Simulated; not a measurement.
Reactions of AlGeH7Si (`[SiH3][AlH][GeH3]`).

Computed with an electronic-structure code on PBE0-D4/def2-TZVP structures; ΔE is electronic, products minus reactants. CBS: MP2 limit from def2 TZ/QZ plus the TZ coupled-cluster correction, frozen cores. This one scheme is used for every species. DFT in def2-TZVPP. For Br, Ge outer-core shells are correlated without core-valence functions, which leaves a few kJ/mol of doubt a bond. Scalar relativity is left out up to krypton. Each species was taken in one conformer, which may not be the lowest.

| reaction | CCSD(T)/CBS(def2) (eV) |
| --- | --- |
| `[SiH3][AlH][GeH3]` + `N[Si](N)(O)O` → `N[Si](N)(O)O[SiH3]` + `[AlH2][GeH3]` | -1.00 |
| `[SiH3][AlH][GeH3]` + `OC(O)=S` → `OC(=S)O[SiH3]` + `[AlH2][GeH3]` | -0.89 |
| `[SiH3][AlH][GeH3]` + `COB[SiH3]` → `C[O][GeH3]` + `[SiH3][BH][AlH][SiH3]` | ? |
| `[SiH3][AlH][GeH3]` + H₂ → `[AlH2][SiH3]` + GeH₄ | 0.15 |
| `[SiH3][AlH][GeH3]` + `C[NH][AlH][Cl]` → `[SiH3][NH][AlH][Cl]` + `[CH3][AlH][GeH3]` | -1.35 |
| `[SiH3][AlH][GeH3]` + `N[SiH2]S` → `N[SiH2][S][GeH3]` + `[AlH2][SiH3]` | -0.19 |
| `[SiH3][AlH][GeH3]` + `C[SiH](O)S` → `C[SiH](S)O[SiH3]` + `[AlH2][GeH3]` | ? |
| `[SiH3][AlH][GeH3]` + `[OH][Al]([OH])[Br]` → `[OH][Al]([Br])[O][SiH3]` + `[AlH2][GeH3]` | -1.01 |

(1) Fill in the missing values. (Best estimate.)

Largest T1 diagnostic: 0.016, for `OC(O)=S`.

Answers

(1) The calculation gave: `[SiH3][AlH][GeH3]` + `COB[SiH3]` → `C[O][GeH3]` + `[SiH3][BH][AlH][SiH3]`: +1.78 eV; `[SiH3][AlH][GeH3]` + `C[SiH](O)S` → `C[SiH](S)O[SiH3]` + `[AlH2][GeH3]`: -0.97 eV.

Wall-clock times of runs on species here (2 to 14 atoms): PBE0-D4/def2-TZVPP single point (21 runs), 0.05 to 13 s each on 2 to 4 threads, plus one NVIDIA H100 GPU for one of the runs; PBE0-D4/def2-TZVP vibrational analysis (17 runs), 0.15 s to 7.1 min each on 2 to 4 threads. They ran on various AMD EPYC, Arm Neoverse and Intel Xeon processors (where recorded). Some hosts and some GPUs were shared with other jobs. The program was a development build.
